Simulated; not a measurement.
The multiplicity was assumed; other spin states weren't computed. def2 core potentials replace the inner electrons of Zr.

These are PBE-D3(BJ)/def2-SVP in values and carry that method's errors. No frequencies were computed at this level.

Input:
```yaml
crystal:
  periodic: [false, false, false]
  atoms:
    - { symbol: Zr, position_ang: [2.50359, 0.108715, 0.01062] }
    - { symbol: Zr, position_ang: [-0.006748, 2.550809, 0.007263] }
    - { symbol: Zr, position_ang: [-0.012963, 0.103856, 2.504689] }
    - { symbol: Zr, position_ang: [-2.532389, 0.095084, 0.022174] }
    - { symbol: Zr, position_ang: [-0.014738, -2.377589, -0.03247] }
    - { symbol: Zr, position_ang: [0.013723, 0.108938, -2.482481] }
    - { symbol: O, position_ang: [1.37598, 1.435998, 1.353141] }
    - { symbol: H, position_ang: [1.911158, 2.01938, 1.916692] }
    - { symbol: O, position_ang: [1.152354, 1.19041, -1.152794] }
    - { symbol: O, position_ang: [1.115834, -1.052528, 1.149123] }
    - { symbol: O, position_ang: [1.345919, -1.288708, -1.348374] }
    - { symbol: H, position_ang: [1.947639, -1.834597, -1.946935] }
    - { symbol: O, position_ang: [-1.107174, 1.212931, 1.140095] }
    - { symbol: O, position_ang: [-1.412912, 1.480079, -1.372679] }
    - { symbol: H, position_ang: [-1.959889, 2.024713, -1.901946] }
    - { symbol: O, position_ang: [-1.381298, -1.287032, 1.373029] }
    - { symbol: H, position_ang: [-1.961699, -1.884075, 1.926562] }
    - { symbol: O, position_ang: [-1.156781, -1.054839, -1.162737] }
    - { symbol: O, position_ang: [3.503533, 2.024, -0.012502] }
    - { symbol: O, position_ang: [1.919228, 3.581884, -0.028112] }
    - { symbol: C, position_ang: [3.127914, 3.223061, -0.005439] }
    - { symbol: C, position_ang: [4.233823, 4.319214, -0.017057] }
    - { symbol: C, position_ang: [5.502109, 4.102507, 0.026884] }
    - { symbol: H, position_ang: [3.800091, 5.354305, 0.000106] }
    - { symbol: H, position_ang: [5.95464, 3.153504, 0.010834] }
    - { symbol: H, position_ang: [6.212819, 4.963625, 0.025859] }
    - { symbol: O, position_ang: [3.506189, 0.074638, 1.90634] }
    - { symbol: O, position_ang: [1.928581, 0.087286, 3.521901] }
    - { symbol: C, position_ang: [3.129766, 0.074283, 3.154248] }
    - { symbol: C, position_ang: [4.205442, 0.102504, 4.22547] }
    - { symbol: C, position_ang: [3.996548, 0.006928, 5.555509] }
    - { symbol: H, position_ang: [5.26195, 0.16453, 3.829838] }
    - { symbol: H, position_ang: [2.994011, -0.105653, 5.977388] }
    - { symbol: H, position_ang: [4.862966, 0.026904, 6.224986] }
    - { symbol: O, position_ang: [3.494714, -1.846541, -0.006056] }
    - { symbol: O, position_ang: [1.91919, -3.438664, -0.024523] }
    - { symbol: C, position_ang: [3.147956, -3.060574, -0.021588] }
    - { symbol: C, position_ang: [4.205081, -4.153865, 0.018648] }
    - { symbol: C, position_ang: [4.020006, -5.437748, -0.000959] }
    - { symbol: H, position_ang: [5.248126, -3.747778, -0.042339] }
    - { symbol: H, position_ang: [3.010757, -5.891994, 0.012714] }
    - { symbol: H, position_ang: [4.853609, -6.138101, 0.005617] }
    - { symbol: O, position_ang: [3.500546, 0.105597, -1.920436] }
    - { symbol: O, position_ang: [1.930906, 0.089195, -3.521302] }
    - { symbol: C, position_ang: [3.149584, 0.100822, -3.150739] }
    - { symbol: C, position_ang: [4.219359, 0.099625, -4.228741] }
    - { symbol: C, position_ang: [5.519564, 0.009327, -4.046245] }
    - { symbol: H, position_ang: [3.840183, 0.186703, -5.229058] }
    - { symbol: H, position_ang: [6.007284, -0.101144, -3.029622] }
    - { symbol: H, position_ang: [6.195387, 0.008337, -4.859905] }
    - { symbol: O, position_ang: [-0.016474, 3.635434, 1.932456] }
    - { symbol: O, position_ang: [-0.0347, 2.051421, 3.495108] }
    - { symbol: C, position_ang: [0.007087, 3.227949, 3.141385] }
    - { symbol: C, position_ang: [-0.00049, 4.318849, 4.224338] }
    - { symbol: C, position_ang: [0.094964, 4.117887, 5.485019] }
    - { symbol: H, position_ang: [-0.094873, 5.300146, 3.839428] }
    - { symbol: H, position_ang: [0.198655, 3.127864, 5.946156] }
    - { symbol: H, position_ang: [0.068519, 4.948871, 6.215885] }
    - { symbol: O, position_ang: [-1.976127, 3.582705, 0.01373] }
    - { symbol: O, position_ang: [-3.521105, 2.020646, 0.017148] }
    - { symbol: C, position_ang: [-3.137389, 3.2131, 0.011479] }
    - { symbol: C, position_ang: [-4.215928, 4.317896, -0.028673] }
    - { symbol: C, position_ang: [-5.551379, 4.117806, -0.008213] }
    - { symbol: H, position_ang: [-3.816088, 5.340477, -0.014425] }
    - { symbol: H, position_ang: [-5.988504, 3.119184, 0.00342] }
    - { symbol: H, position_ang: [-6.226663, 4.965325, 0.042899] }
    - { symbol: O, position_ang: [-0.039881, 3.601112, -1.939286] }
    - { symbol: O, position_ang: [-0.035399, 2.050765, -3.501134] }
    - { symbol: C, position_ang: [-0.003585, 3.237462, -3.125965] }
    - { symbol: C, position_ang: [-0.011546, 4.29371, -4.251812] }
    - { symbol: C, position_ang: [0.063967, 5.636198, -4.018065] }
    - { symbol: H, position_ang: [-0.076194, 3.909852, -5.257117] }
    - { symbol: H, position_ang: [0.191695, 6.0379, -3.045191] }
    - { symbol: H, position_ang: [0.092677, 6.307011, -4.886129] }
    - { symbol: O, position_ang: [-1.979405, 0.063829, 3.502787] }
    - { symbol: O, position_ang: [-3.510599, 0.07985, 1.962461] }
    - { symbol: C, position_ang: [-3.136366, 0.093504, 3.125322] }
    - { symbol: C, position_ang: [-4.226598, 0.112333, 4.212636] }
    - { symbol: C, position_ang: [-5.561778, 0.039532, 4.023468] }
    - { symbol: H, position_ang: [-3.846902, 0.192759, 5.208675] }
    - { symbol: H, position_ang: [-6.001274, -0.050648, 3.035032] }
    - { symbol: H, position_ang: [-6.236589, 0.004475, 4.855502] }
    - { symbol: O, position_ang: [-0.017122, -1.894652, 3.51969] }
    - { symbol: O, position_ang: [-0.002013, -3.444516, 1.945566] }
    - { symbol: C, position_ang: [-0.00421, -3.096218, 3.142092] }
    - { symbol: C, position_ang: [0.00639, -4.132944, 4.212041] }
    - { symbol: C, position_ang: [0.096476, -5.423734, 4.009447] }
    - { symbol: H, position_ang: [-0.10462, -3.74568, 5.233664] }
    - { symbol: H, position_ang: [0.164553, -5.878661, 3.02644] }
    - { symbol: H, position_ang: [0.043084, -6.133874, 4.846608] }
    - { symbol: O, position_ang: [-3.552313, -1.853145, 0.020301] }
    - { symbol: O, position_ang: [-1.952173, -3.451536, -0.010413] }
    - { symbol: C, position_ang: [-3.130869, -3.048495, -0.007568] }
    - { symbol: C, position_ang: [-4.27013, -4.098793, 0.028325] }
    - { symbol: C, position_ang: [-4.050842, -5.450294, 0.013201] }
    - { symbol: H, position_ang: [-5.233904, -3.728386, -0.004857] }
    - { symbol: H, position_ang: [-3.047489, -5.896304, -0.00696] }
    - { symbol: H, position_ang: [-4.890534, -6.133038, 0.009905] }
    - { symbol: O, position_ang: [-3.567415, 0.04156, -1.923923] }
    - { symbol: O, position_ang: [-1.98741, 0.087946, -3.521284] }
    - { symbol: C, position_ang: [-3.187011, 0.097226, -3.162395] }
    - { symbol: C, position_ang: [-4.213978, 0.089826, -4.217859] }
    - { symbol: C, position_ang: [-4.043096, 0.010281, -5.535118] }
    - { symbol: H, position_ang: [-5.216135, 0.136309, -3.845723] }
    - { symbol: H, position_ang: [-3.053323, -0.0787, -6.002064] }
    - { symbol: H, position_ang: [-4.863078, 0.032558, -6.211584] }
    - { symbol: O, position_ang: [0.017078, -3.426416, -1.932288] }
    - { symbol: O, position_ang: [0.020374, -1.806695, -3.497562] }
    - { symbol: C, position_ang: [-0.017482, -3.034256, -3.138276] }
    - { symbol: C, position_ang: [0.018981, -4.145204, -4.210463] }
    - { symbol: C, position_ang: [0.078522, -3.96074, -5.532167] }
    - { symbol: H, position_ang: [-0.140324, -5.145355, -3.856224] }
    - { symbol: H, position_ang: [0.188937, -2.936278, -5.999873] }
    - { symbol: H, position_ang: [0.040039, -4.763568, -6.239512] }
basis:
  gaussian: { orbitals: def2-svp }
hamiltonian:
  xc: pbe
  dispersion: d3bj
relax:
  max_steps: 150
  f_tol: 0.02
scf:
  lower_state_search: light
```

Output:

```
[...]
these checks for a lower state are left out or cut short: starts, cluster_reference, orbital_swaps, neighbouring_geometries, increment
14252 factors; their error is unknown
1.11 GiB of the device are held for the grids
32.66 GiB of device memory are held for the factors and their scratch space
mean field -111036.74126164 eV, -4080.5249779590 hartree, gradient 3.2e-5 eV, S^2 0.000000; 0 other end points of the search recorded, 0 dependent functions left out
reference -111036.74144172 eV, -4080.5249845766 hartree; 292, 292 occupied and 1046, 1046 virtual orbitals, 14252 factors
relax step  13: F+E_penalty+E_count = -111042.74794361 eV  Δ(F+E_penalty+E_count) = -2.345e-4 eV  max|allowed force component| = 2.382e-2 eV/Å  Δτ_max = 0.0100 Å  (41 SCF iters, accepted)
these checks for a lower state are left out or cut short: starts, cluster_reference, orbital_swaps, neighbouring_geometries, increment
14252 factors; their error is unknown
1.11 GiB of the device are held for the grids
32.66 GiB of device memory are held for the factors and their scratch space
mean field -111036.74110117 eV, -4080.5249720616 hartree, gradient 3.2e-5 eV, S^2 0.000000; 0 other end points of the search recorded, 0 dependent functions left out
reference -111036.74128124 eV, -4080.5249786790 hartree; 292, 292 occupied and 1046, 1046 virtual orbitals, 14252 factors
relax step  14: F+E_penalty+E_count = -111042.74815560 eV  Δ(F+E_penalty+E_count) = -2.120e-4 eV  max|allowed force component| = 1.808e-2 eV/Å  Δτ_max = 0.0146 Å  (40 SCF iters, accepted)
14252 factors; their error is unknown
1.11 GiB of the device are held for the grids
32.66 GiB of device memory are held for the factors and their scratch space
mean field evaluation 128: about -110889.5290 eV, gradient 2.7e2 eV
mean field -111036.74110117 eV, -4080.5249720616 hartree, gradient 4.9e-5 eV, S^2 0.000000; 1 other end points of the search recorded, 0 dependent functions left out
reference -111036.74128123 eV, -4080.5249786789 hartree; 292, 292 occupied and 1046, 1046 virtual orbitals, 14252 factors
Total energy: -111042.74833567 eV, -4080.7457338577 hartree
Atom 0 at     2.511060     0.076447     0.000394 Å, force     0.002859    -0.001966     0.002486 eV/Å
Atom 1 at     0.004198     2.588065    -0.006566 Å, force     0.001953     0.002827    -0.000359 eV/Å
Atom 2 at    -0.000588     0.082647     2.506346 Å, force    -0.002801     0.004664     0.001707 eV/Å
Atom 3 at    -2.506726     0.080886    -0.004970 Å, force     0.004219    -0.001130    -0.002442 eV/Å
Atom 4 at    -0.000236    -2.429581     0.001245 Å, force     0.000536     0.003052     0.001952 eV/Å
Atom 5 at     0.005795     0.075367    -2.511285 Å, force    -0.001744    -0.002662     0.000817 eV/Å
Atom 6 at     1.407640     1.486476     1.401745 Å, force     0.000377    -0.001618     0.002838 eV/Å
Atom 7 at     1.968792     2.047181     1.965510 Å, force     0.000967     0.001153    -0.000658 eV/Å
Atom 8 at     1.047601     1.119734    -1.046316 Å, force    -0.000896     0.000443     0.002971 eV/Å
Atom 9 at     1.043579    -0.963467     1.044065 Å, force    -0.001397    -0.003463    -0.003989 eV/Å
Atom 10 at     1.408655    -1.330749    -1.404236 Å, force    -0.001873    -0.000613    -0.001320 eV/Å
Atom 11 at     1.970187    -1.893791    -1.965291 Å, force     0.000108    -0.000182    -0.000478 eV/Å
Atom 12 at    -1.041677     1.124995     1.038298 Å, force     0.001810    -0.002447    -0.001020 eV/Å
Atom 13 at    -1.401135     1.483419    -1.411762 Å, force    -0.000664    -0.000763    -0.001214 eV/Å
Atom 14 at    -1.962618     2.045051    -1.974286 Å, force    -0.000570    -0.000348     0.000322 eV/Å
Atom 15 at    -1.406106    -1.323396     1.404688 Å, force    -0.000676     0.000609    -0.000465 eV/Å
Atom 16 at    -1.968962    -1.885447     1.965384 Å, force    -0.000582    -0.000283     0.000701 eV/Å
Atom 17 at    -1.040827    -0.965421    -1.045658 Å, force    -0.000069     0.002770     0.001659 eV/Å
Atom 18 at     3.570076     2.035925    -0.066749 Å, force    -0.002941     0.014354     0.000327 eV/Å
Atom 19 at     1.972138     3.649686    -0.073761 Å, force    -0.009976     0.001781     0.002121 eV/Å
Atom 20 at     3.182359     3.248991    -0.155965 Å, force     0.005334    -0.018075    -0.004269 eV/Å
Atom 21 at     4.213835     4.305557    -0.370216 Å, force     0.007620    -0.002730     0.003455 eV/Å
Atom 22 at     5.519330     4.018076    -0.524692 Å, force    -0.003872     0.007257    -0.000495 eV/Å
Atom 23 at     3.829738     5.336853    -0.406585 Å, force     0.000878     0.000342    -0.000292 eV/Å
Atom 24 at     5.858684     2.970518    -0.487109 Å, force     0.001202    -0.001817    -0.000242 eV/Å
Atom 25 at     6.267624     4.807863    -0.691887 Å, force     0.000153    -0.001123    -0.001050 eV/Å
Atom 26 at     3.572902     0.014116     1.966842 Å, force    -0.005147     0.000135     0.001501 eV/Å
Atom 27 at     1.959437     0.018770     3.565059 Å, force     0.006479    -0.001413    -0.000516 eV/Å
Atom 28 at     3.173292    -0.060149     3.178364 Å, force    -0.003550    -0.001354    -0.010511 eV/Å
Atom 29 at     4.233518    -0.248220     4.210935 Å, force     0.001904     0.001603     0.004168 eV/Å
Atom 30 at     3.950237    -0.387344     5.519038 Å, force    -0.001244    -0.001210     0.006620 eV/Å
Atom 31 at     5.264691    -0.277517     3.825452 Å, force    -0.004903    -0.000237     0.001226 eV/Å
Atom 32 at     2.902901    -0.358159     5.860778 Å, force     0.005917     0.000653    -0.003852 eV/Å
Atom 33 at     4.743721    -0.534262     6.267751 Å, force    -0.001557    -0.000199    -0.000296 eV/Å
Atom 34 at     3.571724    -1.892380     0.073350 Å, force    -0.001247     0.003311    -0.001871 eV/Å
Atom 35 at     1.958504    -3.490947     0.067868 Å, force     0.006364     0.001252    -0.000450 eV/Å
Atom 36 at     3.171617    -3.102973     0.153970 Å, force    -0.009621     0.003821     0.002218 eV/Å
Atom 37 at     4.229691    -4.134308     0.361469 Å, force     0.000723    -0.005495    -0.002104 eV/Å
Atom 38 at     3.944222    -5.440291     0.515200 Å, force     0.003269     0.001009     0.000669 eV/Å
Atom 39 at     5.260789    -3.749159     0.393750 Å, force    -0.001342    -0.002085     0.000822 eV/Å
Atom 40 at     2.896789    -5.780796     0.482292 Å, force     0.000684     0.000762    -0.000224 eV/Å
Atom 41 at     4.735465    -6.188080     0.677584 Å, force    -0.000413    -0.000549     0.000740 eV/Å
Atom 42 at     3.571875     0.134063    -1.958864 Å, force    -0.001842     0.002278    -0.002585 eV/Å
Atom 43 at     1.973505     0.139502    -3.572088 Å, force    -0.004088     0.000756     0.000905 eV/Å
Atom 44 at     3.184158     0.220754    -3.171853 Å, force    -0.000617    -0.004118     0.005854 eV/Å
Atom 45 at     4.215462     0.429026    -4.229679 Å, force     0.011694     0.001172     0.001717 eV/Å
Atom 46 at     5.521200     0.584717    -3.943523 Å, force    -0.011058    -0.000858    -0.001286 eV/Å
Atom 47 at     3.830568     0.461497    -5.260817 Å, force     0.001580     0.000307    -0.000327 eV/Å
Atom 48 at     5.861202     0.551762    -2.895959 Å, force    -0.000122     0.000113     0.000396 eV/Å
Atom 49 at     6.268982     0.748916    -4.734191 Å, force     0.003683     0.000342    -0.003531 eV/Å
Atom 50 at    -0.060551     3.655034     1.955460 Å, force     0.000404    -0.003143    -0.001816 eV/Å
Atom 51 at    -0.067654     2.046428     3.558443 Å, force    -0.001226     0.001283    -0.000228 eV/Å
Atom 52 at    -0.146089     3.258793     3.167311 Å, force    -0.000269     0.000735    -0.004953 eV/Å
Atom 53 at    -0.349145     4.321452     4.194643 Å, force     0.000283    -0.006048     0.015612 eV/Å
Atom 54 at    -0.510693     4.040031     5.500811 Å, force     0.003599     0.003387    -0.013805 eV/Å
Atom 55 at    -0.371942     5.351660     3.806638 Å, force    -0.000777     0.000588     0.000048 eV/Å
Atom 56 at    -0.487353     2.993039     5.843331 Å, force    -0.000396    -0.000616     0.001874 eV/Å
Atom 57 at    -0.670260     4.834177     6.246013 Å, force    -0.000659     0.001777     0.002235 eV/Å
Atom 58 at    -1.962663     3.650935     0.058423 Å, force    -0.000937    -0.000936     0.001526 eV/Å
Atom 59 at    -3.564228     2.040865     0.053241 Å, force     0.002024     0.004837     0.000988 eV/Å
Atom 60 at    -3.174207     3.253424     0.137896 Å, force     0.002802    -0.006683    -0.003061 eV/Å
Atom 61 at    -4.204015     4.313768     0.340384 Å, force    -0.004835     0.002717    -0.000829 eV/Å
Atom 62 at    -5.511403     4.031411     0.487849 Å, force     0.000963     0.002482     0.004537 eV/Å
Atom 63 at    -3.816752     5.344012     0.374161 Å, force    -0.001324    -0.000941     0.000043 eV/Å
Atom 64 at    -5.854464     2.984857     0.453973 Å, force     0.000854    -0.000127    -0.001532 eV/Å
Atom 65 at    -6.257915     4.824554     0.646788 Å, force    -0.000725    -0.000033    -0.000714 eV/Å
Atom 66 at     0.067528     3.641290    -1.968412 Å, force     0.000975    -0.000965    -0.002685 eV/Å
Atom 67 at     0.073003     2.038736    -3.577559 Å, force    -0.000306     0.002388     0.003048 eV/Å
Atom 68 at     0.145289     3.251508    -3.181315 Å, force     0.002001    -0.006908     0.000822 eV/Å
Atom 69 at     0.328500     4.281921    -4.244419 Å, force    -0.002178     0.003474    -0.001391 eV/Å
Atom 70 at     0.453835     5.592307    -3.965211 Å, force     0.005238     0.003603     0.001620 eV/Å
Atom 71 at     0.364189     3.893050    -5.274022 Å, force    -0.000370     0.000841     0.001533 eV/Å
Atom 72 at     0.418133     5.937001    -2.919120 Å, force    -0.002172    -0.001297    -0.003658 eV/Å
Atom 73 at     0.596268     6.339751    -4.760692 Å, force    -0.000926    -0.000263     0.001068 eV/Å
Atom 74 at    -1.967402     0.149583     3.569891 Å, force     0.003116     0.000369    -0.001849 eV/Å
Atom 75 at    -3.565448     0.149498     1.956123 Å, force     0.000370     0.000146     0.000259 eV/Å
Atom 76 at    -3.177352     0.237905     3.168672 Å, force     0.000627    -0.000566    -0.000534 eV/Å
Atom 77 at    -4.207322     0.458580     4.225499 Å, force    -0.009636     0.000839    -0.001050 eV/Å
Atom 78 at    -5.511564     0.624623     3.938607 Å, force     0.008748    -0.005947     0.000704 eV/Å
Atom 79 at    -3.822840     0.491259     5.256812 Å, force    -0.000736     0.000634    -0.000305 eV/Å
Atom 80 at    -5.851654     0.590182     2.891128 Å, force     0.000015     0.002550    -0.000765 eV/Å
Atom 81 at    -6.258191     0.797276     4.728610 Å, force    -0.002620     0.002386     0.002400 eV/Å
Atom 82 at     0.061505    -1.881817     3.574639 Å, force     0.001018    -0.008147    -0.003787 eV/Å
Atom 83 at     0.062262    -3.484782     1.965680 Å, force     0.002490    -0.000860     0.000736 eV/Å
Atom 84 at     0.145630    -3.093613     3.177551 Å, force    -0.003987     0.015315     0.004115 eV/Å
Atom 85 at     0.353076    -4.121390     4.239349 Å, force     0.000575    -0.004400    -0.000702 eV/Å
Atom 86 at     0.514852    -5.427267     3.957937 Å, force    -0.001155    -0.001891    -0.000075 eV/Å
Atom 87 at     0.379309    -3.733862     5.269859 Å, force     0.000543    -0.002295    -0.005437 eV/Å
Atom 88 at     0.488202    -5.770917     2.911211 Å, force     0.001265     0.003904     0.004602 eV/Å
Atom 89 at     0.677666    -6.172239     4.751753 Å, force     0.000835    -0.000022    -0.000199 eV/Å
Atom 90 at    -3.572190    -1.883176    -0.067822 Å, force     0.004358    -0.002249     0.000036 eV/Å
Atom 91 at    -1.962732    -3.485546    -0.063771 Å, force     0.000391     0.002112    -0.000519 eV/Å
Atom 92 at    -3.175229    -3.095348    -0.144484 Å, force    -0.002849     0.002101     0.000540 eV/Å
Atom 93 at    -4.237831    -4.124659    -0.338339 Å, force    -0.000163    -0.002349     0.000375 eV/Å
Atom 94 at    -3.957948    -5.432739    -0.484481 Å, force     0.000137     0.002759     0.000242 eV/Å
Atom 95 at    -5.267598    -3.735794    -0.366925 Å, force    -0.001041    -0.002360    -0.000485 eV/Å
Atom 96 at    -2.911486    -5.776521    -0.456149 Å, force     0.000714    -0.000545     0.000363 eV/Å
Atom 97 at    -4.752796    -6.178781    -0.636720 Å, force    -0.001272    -0.001119     0.000054 eV/Å
Atom 98 at    -3.567350     0.010943    -1.972950 Å, force     0.004857     0.001266    -0.004517 eV/Å
Atom 99 at    -1.953894     0.011567    -3.571425 Å, force    -0.006318     0.001575     0.000765 eV/Å
Atom 100 at    -3.167287    -0.069370    -3.183875 Å, force     0.001119    -0.005849     0.008001 eV/Å
Atom 101 at    -4.226697    -0.269406    -4.215468 Å, force     0.001182     0.004019     0.000850 eV/Å
Atom 102 at    -3.942893    -0.414622    -5.522731 Å, force    -0.002754     0.001430    -0.006510 eV/Å
Atom 103 at    -5.257478    -0.301915    -3.829296 Å, force     0.003115    -0.000937    -0.003544 eV/Å
Atom 104 at    -2.895880    -0.380486    -5.864724 Å, force    -0.003076    -0.001051     0.003164 eV/Å
Atom 105 at    -4.735442    -0.569721    -6.270818 Å, force     0.002341    -0.001815     0.001631 eV/Å
Atom 106 at    -0.066539    -3.497947    -1.963841 Å, force    -0.002450     0.002806    -0.003489 eV/Å
Atom 107 at    -0.058518    -1.888037    -3.565835 Å, force    -0.002112     0.002508     0.001625 eV/Å
Atom 108 at    -0.151447    -3.099340    -3.175024 Å, force     0.006765    -0.000282     0.005692 eV/Å
Atom 109 at    -0.372791    -4.157735    -4.203073 Å, force    -0.001719    -0.002612    -0.010678 eV/Å
Atom 110 at    -0.534473    -3.873551    -5.508461 Å, force    -0.002117     0.002551     0.010058 eV/Å
Atom 111 at    -0.410364    -5.188000    -3.816212 Å, force     0.000528     0.000159    -0.001313 eV/Å
Atom 112 at    -0.496870    -2.826938    -5.850973 Å, force     0.000790    -0.000420     0.000329 eV/Å
Atom 113 at    -0.709115    -4.664636    -6.253425 Å, force     0.000562    -0.003891    -0.003410 eV/Å
Dipole moment:    -0.007206    -0.134103     0.003363 e Å
```
